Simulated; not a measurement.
Program: an electronic-structure code.

input.yaml

```yaml
crystal:
  periodic: [false, false, false]
  atoms:
    - { symbol: Mo, position_ang: [0.268007, 0.0, -0.043826] }
    - { symbol: F, position_ang: [0.839001, 0.0, 1.7239] }
    - { symbol: Cl, position_ang: [2.449958, 0.0, -0.743319] }
    - { symbol: F, position_ang: [0.239486, 1.848858, 0.010783] }
    - { symbol: F, position_ang: [-1.475138, 0.0, 0.597371] }
    - { symbol: F, position_ang: [0.239486, -1.848859, 0.010783] }
    - { symbol: Cl, position_ang: [-0.52279, 0.0, -2.194199] }
    - { symbol: H, position_ang: [-1.498009, 0.0, 3.588508] }
magnetization:
  spin_polarized: true
  initial_magnetization: 1
basis:
  gaussian: { orbitals: def2-SVP }
hamiltonian:
  xc: pbe
neb:
  order_check: false
  images: 9
  f_tol: 0.03
  max_iterations: 8
  final_atoms:
    - { symbol: Mo, position_ang: [0.268007, 0.0, -0.043826] }
    - { symbol: F, position_ang: [0.839001, 0.0, 1.7239] }
    - { symbol: Cl, position_ang: [2.449958, 0.0, -0.743319] }
    - { symbol: F, position_ang: [0.239486, 1.848858, 0.010783] }
    - { symbol: F, position_ang: [-1.475138, 0.0, 0.597371] }
    - { symbol: F, position_ang: [0.239486, -1.848859, 0.010783] }
    - { symbol: Cl, position_ang: [-0.52279, 0.0, -2.194199] }
    - { symbol: H, position_ang: [-1.498009, 0.0, 3.588508] }
  initial_path: idpp
```

Launched with:

```bash
$ dft run input.yaml --threads 4 --pin off --max-ram 5120MiB --backend cpu --events-out ev --progress --plain --runs-dir out
```

Task: What happens when this is run?

Result: The program refused the input.

```
Error: invalid value for `neb.final_atoms`: is identical to crystal.atoms — the two endpoints must differ for a path to exist
```

The PBE/def2-SVP path search behind this (8 atoms in its input) lasted 0.02 s of wall time on 4 threads of Arm Neoverse V2. The host was shared, so the time is rough. The program was a development build.
